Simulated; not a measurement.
U+, 91 electrons, occupied as [Rn] 5f3 7s2. Method: Dirac Kohn-Sham, PBEsol, spin-unpolarised, spherical densities, finite nucleus; open shells fill j = l - 1/2 first; Fermi nuclear charge, rms radius 5.8571 fm; computed with a radial shooting solver on a logarithmic mesh with Libxc functionals.

Spin-orbit splittings of the eigenvalues, e(l+1/2) - e(l-1/2), with zeta = 2 splitting/(2l+1) and mean radii in bohr:

| shell | occ. | splitting (eV) | zeta (eV) | <r> j=l-1/2 | <r> j=l+1/2 |
|---|---|---|---|---|---|
| 2p | 6 | 3825 | 2550 | 0.04577 | 0.05600 |
| 3p | 6 | 881.1 | 587.4 | 0.1383 | 0.1567 |
| 3d | 10 | 178.9 | 71.56 | 0.1351 | 0.1405 |
| 4p | 6 | 229.8 | 153.2 | 0.3184 | 0.3550 |
| 4d | 10 | ? | ? | 0.3517 | 0.3627 |
| 4f | 14 | 11.02 | 3.147 | 0.3521 | 0.3575 |
| 5p | 6 | 54.42 | 36.28 | 0.6949 | 0.7743 |
| 5d | 10 | 8.061 | 3.224 | 0.8687 | 0.8970 |
| 5f | 3 | 0.8416 | 0.2405 | 1.449 | 1.493 |
| 6p | 6 | 8.971 | 5.980 | 1.645 | 1.879 |

Estimate the 4d splitting.

Answer. 42.28 eV (zeta = 16.91 eV).

Run time: the calculation behind this took 0.29 s of wall time on one thread (processor not recorded).
